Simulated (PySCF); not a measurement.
Calculated molecular-ion clusters (M+•, centroid m/z and relative intensity) of several compounds:

1. 135.0791 (100.0), 136.0817 (8.8), 137.0842 (0.3)
2. 119.0478 (100.0), 120.0503 (7.7)
3. 162.0147 (100.0), 163.0152 (19.7), 164.0121 (11.6), 165.0125 (1.5), 166.0094 (0.4)
4. 133.9581 (55.2), 134.9585 (3.5), 135.9560 (74.9), 136.9572 (25.1), 137.9551 (100.0), 138.9554 (6.8), 139.9549 (23.6), 140.9557 (1.3), 141.9527 (0.7)

Lines and terms under 0.3 % are left out. Candidates, as SMILES:
A. `Cc1cnc(C2CC2)nn1`
B. `[Si@@H]1([SiH2][C@]2(C[C@@H]1C2)F)[SiH3]`
C. `c1ccc2[nH]nnc2c1`
D. `O([SiH2][GeH3])C`

Task: Match clusters and compounds, and give each formula.

Result: 
1 = A, C7H9N3, monoisotopic mass of the neutral 135.0796 u; relative to that species, one 13C gives 7.6 % at +1 and one 15N gives 1.1 % at +1.
2 = C, C6H5N3, monoisotopic mass of the neutral 119.0483 u; relative to that species, one 13C gives 6.5 % at +1 and one 15N gives 1.1 % at +1.
3 = B, C4H11FSi3, monoisotopic mass of the neutral 162.0153 u; relative to that species, one 29Si gives 15.2 % at +1, one 13C gives 4.3 % at +1 and one 30Si gives 10.0 % at +2.
4 = D, CH8GeOSi, monoisotopic mass of the neutral 137.9556 u; relative to that species, one 70Ge gives 57.4 % at -4, one 72Ge gives 75.9 % at -2, one 73Ge gives 21.3 % at -1, one 29Si gives 5.1 % at +1, one 13C gives 1.1 % at +1, one 76Ge gives 21.0 % at +2 and one 30Si gives 3.3 % at +2.

Task: Weight all lines of cluster 3 by their intensities. What mean results?

Result: 162.384 u over all lines, faint ones too (the ion lacks one electron, 0.0005 u); standard atomic weights give 162.385 g/mol for C4H11FSi3.

Task: Give the exact less the nominal mass of each, in mDa.

Result: C7H9N3 +79.6, C4H11FSi3 +15.3, C6H5N3 +48.3, CH8GeOSi -44.4 (neutral, monoisotopic).

Abundances used (%; other tables differ somewhat): 12C 98.93, 13C 1.07; 14N 99.632, 15N 0.368; 1H 99.9885, 2H 0.0115; 28Si 92.2297, 29Si 4.6832, 30Si 3.0872; 16O 99.757, 17O 0.038, 18O 0.205; 70Ge 20.84, 72Ge 27.54, 73Ge 7.73, 74Ge 36.28, 76Ge 7.61.

Time and hardware: 4 timed runs behind this (inputs of 12 to 19 atoms) needed 27 s to 2.8 min of wall time each, on one thread of Intel Xeon at 2.5 GHz (where recorded). Some hosts were shared with other jobs.
